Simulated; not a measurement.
Cl IV, 14 electrons, occupied as [Ne] 3s2 3p2 (the NIST ground configuration). All-electron calculation, non-relativistic Kohn-Sham, exchange-only r2SCAN, spin-polarised, spherical densities, point nucleus; open shells are filled with parallel spins first; meta-GGA in the generalised Kohn-Sham scheme. Program: a radial shooting solver on a logarithmic mesh with Libxc functionals.

Normalised radial functions P(r) = r R(r), r in bohr:

r,3p up,3p down
0.0109,0.0058,0.0057
0.01374,0.0089,0.0088
0.01747,0.0140,0.0138
0.02204,0.0214,0.0212
0.02801,0.0329,0.0326
0.03561,0.0499,0.0494
0.04491,0.0735,0.0728
0.05709,0.1074,0.1064
0.072,0.1512,0.1497
0.09153,0.2085,0.2064
0.1164,0.2758,0.2729
0.1467,0.3440,0.3403
0.1865,0.4042,0.3997
0.2352,0.4324,0.4271
0.2991,0.4044,0.3987
0.3802,0.2937,0.2879
0.4794,0.0985,0.0930
0.6095,-0.1782,-0.1817
0.7686,-0.4787,-0.4754
0.9771,-0.7452,-0.7378
1.232,-0.8781,-0.8660
1.567,-0.8345,-0.8273
1.991,-0.6306,-0.6372
2.511,-0.3758,-0.3914
3.193,-0.1631,-0.1762
4.026,-0.0516,-0.0578
5.119,-0.0102,-0.0124

3p up: eigenvalue -46.032 eV, 1 radial node at r = 0.525 bohr, <r> = 1.52 bohr, 90 % of the charge inside 2.28 bohr. 3p down (empty): eigenvalue -41.283 eV, 1 radial node at r = 0.523 bohr, <r> = 1.54 bohr, 90 % of the charge inside 2.32 bohr.

The run behind this took 0.09 s of wall time on one thread (processor not recorded).
